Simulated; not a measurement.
Program: an electronic-structure code. Geometries: PBE0-D4/def2-TZVP. ΔE: electronic, gas phase. CCSD(T)/CBS adds triple-zeta CCSD(T) − MP2 to the extrapolated MP2 energy (def2 sets, frozen cores). Functionals use def2-TZVPP. For Ge outer-core shells are correlated without core-valence functions, which leaves a few kJ/mol of doubt a bond. Scalar relativity is left out up to krypton. Each species was taken in one conformer, which may not be the lowest.

Consider the redistribution: `C#C[O][GeH2][SiH3]` + `CC(F)([SiH3])[SiH3]` → `FC([SiH3])([SiH3])[SiH3]` + `C#C[O][GeH2][CH3]`.

Question: Is it downhill or uphill in electronic energy at CCSD(T)/CBS, and by how much? (Best estimate.)

Answer: The calculation gave: Downhill: ΔE = -14.8 kJ/mol.

Question: What do these levels give: r2SCAN-D4, ωB97X-V, PBE, PBE0, HF/def2-QZVPP, HF/CBS(def2)? (Estimate.)

Answer: The calculation gave: r2SCAN-D4 -11.1, ωB97X-V -11.6, PBE -4.3, PBE0 -6.4, HF/def2-QZVPP -14.9, HF/CBS(def2) -14.9 kJ/mol.

Largest T1 diagnostic among the species: 0.013.

Wall times of runs on species here: CCSD(T)/def2-TZVPP single point (4 runs), 5 s to 12 min each. They ran on 2 to 4 threads of various AMD EPYC and Arm Neoverse processors, plus one NVIDIA H100 GPU for one of the runs. Shared hosts and GPUs; development build.
